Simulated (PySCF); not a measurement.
H5NOSi, singlet, geometry from GFN2-xTB; PBE0/6-31G, IEF-PCM(n-hexane) run with PySCF.

The PySCF input:
```python
from pyscf import gto, scf, dft, solvent

mol = gto.Mole()
mol.atom = '''
    Si   -0.35641724   -0.32217992   -0.00798743
    N     1.31618950   -0.68889657    0.11856350
    O    -0.58164230    1.29621129   -0.09941521
    H    -0.99155770   -0.83851028    1.20163265
    H    -0.83248238   -0.95406434   -1.23569474
    H     1.90578186   -0.49953421   -0.67575280
    H     1.79894188   -0.42192447    0.96123286
    H    -1.45103042    1.67713785   -0.17421673
'''
mol.basis = '6-31g'
mol.verbose = 4
mol.build()

mf = dft.RKS(mol)
mf.xc = 'pbe0'
mf = mf.PCM()
mf.with_solvent.method = 'IEF-PCM'
mf.with_solvent.eps = 1.8819
mf.with_solvent.lebedev_order = 11
mf.kernel()
```

It wrote (shortened):

```
PySCF version 2.14.0

[INPUT] verbose = 4
[INPUT] num. atoms = 8
[INPUT] num. electrons = 34
[INPUT] charge = 0
[INPUT] spin (= nelec alpha-beta = 2S) = 0
[INPUT] symmetry False subgroup None
[INPUT] Mole.unit = angstrom
[INPUT] Symbol           X                Y                Z      unit          X                Y                Z       unit  Magmom
[INPUT]  1 Si    -0.356417240000  -0.322179920000  -0.007987430000 AA   -0.673530969673  -0.608831811634  -0.015094055139 Bohr   0.0
[INPUT]  2 N      1.316189500000  -0.688896570000   0.118563500000 AA    2.487237683028  -1.301825845452   0.224052543370 Bohr   0.0
[INPUT]  3 O     -0.581642300000   1.296211290000  -0.099415210000 AA   -1.099144649462   2.449484337669  -0.187867519516 Bohr   0.0
[INPUT]  4 H     -0.991557700000  -0.838510280000   1.201632650000 AA   -1.873772489704  -1.584554781832   2.270756610835 Bohr   0.0
[INPUT]  5 H     -0.832482380000  -0.954064340000  -1.235694740000 AA   -1.573163701726  -1.802920307814  -2.335124632166 Bohr   0.0
[INPUT]  6 H      1.905781860000  -0.499534210000  -0.675752800000 AA    3.601405768564  -0.943982846751  -1.276987719908 Bohr   0.0
[INPUT]  7 H      1.798941880000  -0.421924470000   0.961232860000 AA    3.399507467210  -0.797321693552   1.816466847332 Bohr   0.0
[INPUT]  8 H     -1.451030420000   1.677137850000  -0.174216730000 AA   -2.742050092213   3.169331209642  -0.329221906017 Bohr   0.0

nuclear repulsion = 120.441939251314
number of shells = 27
number of NR pGTOs = 110
number of NR cGTOs = 41
basis = 6-31g
ecp = {}

******** <class 'pyscf.solvent._attach_solvent.PCMRKS'> ********
method = PCMRKS
initial guess = minao
damping factor = 0
level_shift factor = 0
DIIS = <class 'pyscf.scf.diis.CDIIS'>
diis_start_cycle = 1
diis_space = 8
diis_damp = 0
SCF conv_tol = 1e-09
SCF conv_tol_grad = None
SCF max_cycles = 50
direct_scf = True
direct_scf_tol = 1e-13
XC library pyscf.dft.libxc version 7.1.2
    S. Lehtola, C. Steigemann, M. J. T. Oliveira, and M. A. L. Marques,  SoftwareX 7, 1–5 (2018)
XC functionals = pbe0
    C. Adamo and V. Barone,  J. Chem. Phys. 110, 6158 (1999)
    M. Ernzerhof and G. E. Scuseria,  J. Chem. Phys. 110, 5029 (1999)
radial grids:
    Treutler-Ahlrichs [JCP 102, 346 (1995); DOI:10.1063/1.469408] (M4) radial grids

becke partition: Becke, JCP 88, 2547 (1988); DOI:10.1063/1.454033
pruning grids: <function nwchem_prune>
grids dens level: 3
symmetrized grids: False
atomic radii adjust function: <function treutler_atomic_radii_adjust>
small_rho_cutoff = 0
******** <class 'pyscf.solvent.pcm.PCM'> (In testing) ********

WARN: PCM is an experimental feature. It is still in testing.
Features and APIs may be changed in the future.

lebedev_order = 11 (50 grids per sphere)
eps = 1.8819
frozen = False
Set gradient conv threshold to 3.16228e-05
Initial guess from minao.
tot grids = 96208
PCM E_diel = -0.000187885894291594
Solvent Energy = -0.000187885894291594
init E= -422.351067800283
  HOMO = -0.328311615797903  LUMO = 0.0026806148689853  gap/eV = 9.00676
PCM E_diel = -0.00713294282066285
Solvent Energy = -0.00713294282066285
cycle= 1 E= -422.03017483825  delta_E= 0.321  |g|= 0.765  |ddm|= 2.42
  HOMO = -0.164329829928924  LUMO = 0.0750829945831855  gap/eV = 6.51475
PCM E_diel = -0.00363618949448095
Solvent Energy = -0.00363618949448095
cycle= 2 E= -421.886999564465  delta_E= 0.143  |g|= 1.14  |ddm|= 1.65
  HOMO = -0.264463828638714  LUMO = 0.0472204723550562  gap/eV = 8.48136
PCM E_diel = -0.00486074393687764
Solvent Energy = -0.00486074393687764
cycle= 3 E= -422.145841553111  delta_E= -0.259  |g|= 0.064  |ddm|=  1.1
  HOMO = -0.276793564908878  LUMO = 0.0501303231723353  gap/eV = 8.89605
PCM E_diel = -0.00486217075000616
Solvent Energy = -0.00486217075000616
cycle= 4 E= -422.146315599563  delta_E= -0.000474  |g|= 0.0465  |ddm|= 0.0949
  HOMO = -0.269221644756827  LUMO = 0.0507959418145894  gap/eV = 8.70812
PCM E_diel = -0.004838294186286
Solvent Energy = -0.004838294186286
cycle= 5 E= -422.146777713448  delta_E= -0.000462  |g|= 0.0022  |ddm|= 0.0356
  HOMO = -0.26957293312123  LUMO = 0.0507124968470212  gap/eV = 8.71541
PCM E_diel = -0.00484044996290389
Solvent Energy = -0.00484044996290389
cycle= 6 E= -422.146779344692  delta_E= -1.63e-06  |g|= 0.000375  |ddm|= 0.00388
  HOMO = -0.269502287122322  LUMO = 0.0507578660277272  gap/eV = 8.71472
PCM E_diel = -0.00483958379722053
Solvent Energy = -0.00483958379722053
cycle= 7 E= -422.146779398899  delta_E= -5.42e-08  |g|= 6.95e-05  |ddm|= 0.000824
  HOMO = -0.269509348070385  LUMO = 0.0507459314917651  gap/eV = 8.71459
PCM E_diel = -0.00483978070854875
Solvent Energy = -0.00483978070854875
cycle= 8 E= -422.146779400974  delta_E= -2.07e-09  |g|= 9.14e-06  |ddm|= 0.000159
  HOMO = -0.269510169723533  LUMO = 0.0507468155929072  gap/eV = 8.71464
PCM E_diel = -0.0048397786164984
Solvent Energy = -0.0048397786164984
cycle= 9 E= -422.146779401  delta_E= -2.56e-11  |g|= 1.22e-06  |ddm|= 1.74e-05
  HOMO = -0.269509582637833  LUMO = 0.0507468164749101  gap/eV = 8.71462
PCM E_diel = -0.00483977319825909
Solvent Energy = -0.00483977319825909
Extra cycle  E= -422.146779401  delta_E= -3.41e-13  |g|= 1.54e-06  |ddm|= 2.64e-06
converged SCF energy = -422.146779401
```
